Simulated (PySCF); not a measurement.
## How methods differ on the ionisation energy of U⁶⁹⁺

U⁶⁹⁺ [Ar] 3d5 (6S) → U⁷⁰⁺ [Ar] 3d4 (5D), as a difference of total energies. Computed with PySCF 2.14 in an uncontracted even-tempered set (17 s from 21 bohr⁻², ratio 2.5; 13 p from 28 bohr⁻², ratio 2.5; 7 d from 28 bohr⁻², ratio 2.5; 4 f from 100 bohr⁻², ratio 2.7; 3 g from 160 bohr⁻², ratio 2.7), with the spin-free X2C one-electron Hamiltonian (Gaussian nucleus). Correlated levels: outer shells: [Ne] frozen; virtual orbitals above 40 to 60 times the deepest correlated orbital energy dropped. The calculations carry no spin-orbit coupling.

| method | ionisation energy (eV) |
| --- | --- |
| UHF | 8377.8 |
| LDA | 8371.1 |
| PBE | 8370.8 |
| PBE0 | 8373.0 |
| r2SCAN | 8374.2 |
| BLYP | 8370.7 |
| BP86 | 8371.0 |
| MP2 (outer shells) | 8378.1 |
| SCS-MP2 (outer shells) | 8377.5 |

Spin-orbit coupling is strong in these open shells (close to jj coupling). The scalar numbers leave it out and a first-order estimate fails, so it can dominate the gap to the real levels.

Breit and QED terms and the two-electron picture change are absent.

For comparison: 8260 ± 50 eV (theoretical estimate listed by NIST; NIST Atomic Spectra Database, ionization energies).
